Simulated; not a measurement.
Values are calculated unless marked as measured or tabulated.
All-electron atom: Og in [Rn] 5f14 6d10 7s2 7p6 (a chosen configuration; the ground configuration is not known). Level of theory: scalar-relativistic Kohn-Sham, PBE, spin-polarised, spherical densities, finite nucleus; Fermi nuclear charge, rms radius 6.14 fm (estimated from 0.836 A^(1/3) + 0.57 fm) (a radial shooting solver on a logarithmic mesh with Libxc functionals).

Normalised radial functions P(r) = r R(r), r in bohr:

r	6p	6d
0.002062	0.0250	0.0003
0.002839	0.0393	0.0007
0.003879	0.0604	0.0015
0.005299	0.0910	0.0033
0.007298	0.1339	0.0073
0.00997	0.1861	0.0153
0.01373	0.2412	0.0319
0.01876	0.2746	0.0623
0.02583	0.2477	0.1150
0.03529	0.1194	0.1883
0.04821	-0.1102	0.2640
0.06639	-0.3345	0.2838
0.0907	-0.3139	0.1622
0.1249	0.0767	-0.1243
0.1706	0.4771	-0.3702
0.235	0.2615	-0.2465
0.321	-0.4704	0.2559
0.4386	-0.6307	0.5567
0.604	0.2875	0.1183
0.8251	1.1475	-0.6666
1.136	1.0650	-1.0388
1.552	0.4962	-0.8047
2.138	0.1182	-0.3791
2.921	0.0143	-0.1148
3.99	0.0007	-0.0206
5.495	0.0000	-0.0018
7.507	0.0000	-0.0001

6p: eigenvalue -111.98 eV, 4 radial nodes at r = 0.0420, 0.119, 0.264, 0.557 bohr, <r> = 1.00 bohr, 90 % of the charge inside 1.41 bohr. 6d: eigenvalue -36.095 eV, 3 radial nodes at r = 0.110, 0.277, 0.634 bohr, <r> = 1.30 bohr, 90 % of the charge inside 1.89 bohr.

The calculation behind this took 0.58 s (wall time) on one thread (processor not recorded).
